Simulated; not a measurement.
Calculated with an electronic-structure code (gas phase, PBE0-D4/def2-TZVP geometries, no zero-point term in ΔE). CCSD(T)/CBS adds triple-zeta CCSD(T) − MP2 to the extrapolated MP2 energy (def2 sets, frozen cores). Functionals use def2-TZVPP. Elements past krypton have def2 core potentials. For Sn outer-core shells are correlated without core-valence functions, which leaves a few kJ/mol of doubt a bond. Each species was taken in one conformer, which may not be the lowest.

Reaction (redistribution): `C[SiH2][AlH][SnH3]` + `OCBCl` → `ClB[CH2][SnH3]` + `C[SiH2][AlH][OH]`

CCSD(T)/CBS gives -2.14 eV.

Problem. Another level gave -2.02 eV. Which?
A. CCSD(T)/def2-TZVPP
B. MP2/def2-TZVPP
C. PBE0/def2-TZVPP
D. ωB97X-V/def2-TZVPP

Solution. D. ωB97X-V -2.02, MP2/def2-TZVPP -2.31, CCSD(T)/def2-TZVPP -2.14, PBE0 -1.89 eV.

Largest T1 diagnostic among the species: 0.013.

In def2-TZVPP, CCSD(T) changes the Hartree–Fock value by −0.09 eV (the triples alone add −0.01 eV) and MP2 changes it by −0.26 eV. From PBE to PBE0 (25 % exact exchange), in def2-TZVPP and without D4, ΔE moves by −0.04 eV.

CCSD(T)/CBS has its own doubt, a few kJ/mol and more with outer-core shells, so smaller differences from it don't rank the levels.

Wall-clock times of runs on species here (8 to 13 atoms): PBE0-D4/def2-TZVPP single point (4 runs), 2.7 to 4.4 s each; CCSD(T)/def2-TZVPP single point (4 runs), 58 s to 5.2 min each. They ran on 2 to 4 threads of Arm Neoverse V1 or Intel Xeon Platinum 8488C. The hosts were shared with other jobs. The program was a development build.
